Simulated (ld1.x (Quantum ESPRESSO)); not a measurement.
# LDA (PZ) TM dataset for Lr (Z = 103), non-relativistic all-electron reference.

lawrencium, norm-conserving Troullier–Martins (Kleinman–Bylander form), made with ld1.x (Quantum ESPRESSO) 7.5 (LDA (PZ), non-relativistic). Core [Xe] 4f14, reference 5d10 5f14 6s2 6p6 6d0 7s2 7p1. Waves: 6s (bound): rc 2.40 bohr; 6p (bound): rc 2.65 bohr; 5d (bound): rc 1.05 bohr; 5f (bound): rc 1.00 bohr. Local part: all-electron potential smoothed inside 2.40 bohr (lloc = -1). Core correction: none.

Occupied shells without a wave of their own: 7p, 7s. They enter only through the test configuration that unscreens the potential.

All-electron outer shells of the reference configuration (LDA (PZ), non-relativistic, ld1.x):

```
shell  level (eV)  outermost node (bohr)  outermost maximum (bohr)
   5s     -346.27                   0.37                      0.61
   5p     -281.53                   0.37                      0.62
   5d     -165.72                   0.36                      0.65
   6s      -48.36                   0.74                      1.30
   6p      -30.41                   0.77                      1.42
   5f      -26.31                   0.34                      0.73
   6d       -5.84                   0.86                      1.90
   7s       -5.16                   1.71                      3.41
   7p       -2.35                   1.96                      4.27
```

(1) Estimate the cutoffs (Ry, on a coarse ladder) from which the occupation-weighted sum of valence levels, in a spherical-Bessel basis at the reference potential, stays within 10 and 1 mRy of its value at 400 Ry.

(2) What does a ghost test show?

(3) Which valence shell sets the plane-wave cutoff?

(4) Tests: 5d10 5f14 6s2 6p6 6d0 7s2 7p0; 5d10 5f14 6s2 6p6 6d0 7s1 7p0; 5d10 5f14 6s2 6p6 6d0 7s0 7p0; 5d10 5f13 6s2 6p6 6d0 7s2 7p1; 5d10 5f14 6s2 6p6 6d0 7s1 7p2; 5d10 5f14 6s1 6p6 6d0 7s2 7p1; 5d10 5f13 6s2 6p6 6d1 7s2 7p0. Which has the largest error in its energy relative to the reference configuration, and how large is it?

Answers

(1) 230 Ry and over 300 Ry.

(2) No extra level below or beside the all-electron valence levels (s, p, d, f tested).

(3) 5f: its level needs 230 Ry to come within 1 mRy, against 180 Ry for 5d.

(4) 5d10 5f13 6s2 6p6 6d1 7s2 7p0, with -4496 meV (all-electron minus pseudo) on +27.34 eV.

Timing: the run behind this needed 2.5 s on one thread (processor not recorded).
